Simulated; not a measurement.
C₂H₉ClN₂Si (`CC[Si](N)(N)Cl`) at its PBE0-D4/def2-TZVP geometry, where that method's forces vanish. The species carries charge 0 and has multiplicity 1.

```xyz
15

C     0.3259   -1.2699    1.3813
C     0.6230    0.1931    1.0616
Si   -0.0301    0.7470   -0.5942
N     0.4539   -0.1154   -1.9808
N    -1.7308    0.6671   -0.5416
Cl    0.7623    2.6490   -0.8996
H     0.7324   -1.5599    2.3535
H    -0.7486   -1.4667    1.3985
H     0.7655   -1.9346    0.6327
H     1.7025    0.3767    1.0659
H     0.2095    0.8516    1.8345
H     0.1301   -1.0507   -2.1598
H     1.2996    0.1094   -2.4747
H    -2.2295    0.9300    0.2928
H    -2.2657    0.8734   -1.3701
```

(1) What forces (eV/Å) does r2SCAN-D4/def2-TZVPP give on these atoms? (An estimate is asked.)

Results:

(1) Computed: 
```
C1  -0.029 -0.142  0.046
C2   0.016  0.131 -0.049
Si3  0.011 -0.013  0.023
N4  -0.024  0.022 -0.006
N5   0.008 -0.057  0.009
Cl6  0.040  0.080 -0.015
H7  -0.008 -0.005 -0.013
H8   0.016  0.001  0.002
H9  -0.007  0.008  0.007
H10 -0.004  0.000  0.017
H11  0.010 -0.003  0.013
H12  0.017 -0.027 -0.020
H13  0.018 -0.027 -0.018
H14 -0.032  0.015  0.006
H15 -0.032  0.017 -0.002
```

Wall-clock times of runs on this molecule (15 atoms): PBE0-D4/def2-TZVPP single point, 1.9 s; r2SCAN-D4/def2-TZVPP single point, 2.4 s; PBE0-D4/def2-TZVP relaxation, 17 s. They ran on one NVIDIA H100 GPU, with 2 threads of AMD EPYC 7R13. The hosts and some GPUs were shared, so the times are rough. The program was a development build.
